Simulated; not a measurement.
Th2+, configuration [Rn] 5f1 6d1 (the NIST ground configuration).

Calculated with a radial shooting solver on a logarithmic mesh with Libxc functionals: scalar-relativistic Kohn-Sham, PBE, spin-polarised, spherical densities, finite nucleus; open shells are filled with parallel spins first (spin-orbit coupling, left out, can overturn this in heavy ions); Fermi nuclear charge, rms radius 5.7848 fm.

Energy parts (eV):
part                       energy
total                  -719273.46
kinetic                 837457.71
electron-nucleus      -1812300.15
Hartree                 267900.75
exchange-correlation    -12331.77

Orbitals (lengths in bohr, moments of r in powers of bohr; <r^-3> diverges for s and p1/2):
| orbital | occ. | eigenvalue (eV) | <r^-3> |
|---|---|---|---|
| 1s up | 1 | -109918.9 | - |
| 1s down | 1 | -109918.9 | - |
| 2s up | 1 | -20392.31 | - |
| 2s down | 1 | -20392.30 | - |
| 2p up | 3 | -17079.41 | 43280 |
| 2p down | 3 | -17079.40 | 43280 |
| 3s up | 1 | -5117.455 | - |
| 3s down | 1 | -5117.384 | - |
| 3p up | 3 | -4191.850 | 10410 |
| 3p down | 3 | -4191.776 | 10410 |
| 3d up | 5 | -3358.524 | 1179 |
| 3d down | 5 | -3358.461 | 1179 |
| 4s up | 1 | -1292.816 | - |
| 4s down | 1 | -1292.760 | - |
| 4p up | 3 | -989.9927 | 2701 |
| 4p down | 3 | -989.9455 | 2701 |
| 4d up | 5 | -674.9789 | 277.6 |
| 4d down | 5 | -674.9269 | 277.5 |
| 4f up | 7 | -337.7004 | 61.15 |
| 4f down | 7 | -337.6230 | 61.15 |
| 5s up | 1 | -291.2959 | - |
| 5s down | 1 | -291.0228 | - |
| 5p up | 3 | -199.1513 | 615.9 |
| 5p down | 3 | -198.7890 | 617.0 |
| 5d up | 5 | -99.7806 | 50.49 |
| 5d down | 5 | -99.3033 | 50.65 |
| 5f up | 1 | -14.0471 | 4.023 |
| 5f down | 0 | -13.2622 | 4.104 |
| 6s up | 1 | -56.2196 | - |
| 6s down | 1 | -55.4318 | - |
| 6p up | 3 | -34.3733 | 98.19 |
| 6p down | 3 | -33.4573 | 99.14 |
| 6d up | 1 | -14.1506 | 4.541 |
| 6d down | 0 | -13.1784 | 4.510 |
| 7s up | 0 | -14.6080 | - |
| 7s down | 0 | -13.7302 | - |
| 7p up | 0 | -10.0689 | 15.72 |

The highest occupied level is 5f up at -14.047 eV. The configuration is held as typed, so some empty levels lie below it. Summed over all electrons, <r^2> = 62.81 bohr^2, which gives a Langevin (diamagnetic) susceptibility term of -49.7 x 10^-6 cm^3/mol. Spin moment in Bohr magnetons: 2. For comparison, the ionisation energy in NIST's Atomic Spectra Database is 18.32 eV (semi-empirical). In exact Kohn-Sham theory the highest level is minus the ionisation energy, but local and semilocal functionals leave it too shallow, through self-interaction and a potential that decays too fast; potentials with the right tail come closer. The spin density at the nucleus is -14.179 e/bohr^3 (1s 0.006, 2s -0.460, 3s -1.365, 4s 1.605, 5s -6.993, 6s -6.972). The density falls to 0.001 e/bohr^3 at r = 4.13 bohr. The electron density at the nucleus is 5.728e+06 e/bohr^3 (large components only).

Timing: the run behind this took 0.4 s of wall time on one thread (processor not recorded).
